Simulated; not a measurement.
The gradient vanishes at this geometry of [SiH5]+ (point group D3h).

```xyz
6

Si     0.0000     0.0000     0.0000
H     -0.0001     0.0000     1.5511
H     -0.0001     0.0000    -1.5511
H      1.5168     0.0000     0.0000
H     -0.7584     1.3136     0.0000
H     -0.7584    -1.3136     0.0000
```
Charge +1, spin multiplicity 1.

Problem. A frequency calculation with Hartree-Fock/6-31G, restricted follows. What does it show?

Solution. Saddle of order 3, 759i, 759i, 361i cm⁻¹. Modes (cm⁻¹): 759i, 759i, 361i, 797, 797, 908 (the lowest ones). The lowest imaginary mode moves mainly H2, H3. Stepping along it and relaxing lowers the energy by 98.9 kcal/mol: it ends as a complex of H3Si + H2 (closest contact Si1···H2 2.4 Å, total charge +1); an H2 unit (H2–H6 0.74 Å) sits side-on at Si1, and the point group is then C1 (very flat minimum (lowest mode 8 cm⁻¹; its symmetry is not resolved)). At the end point: Which piece holds the charge is not read from the run. At the end point: Distances between the pieces and their soft modes are only loosely converged.
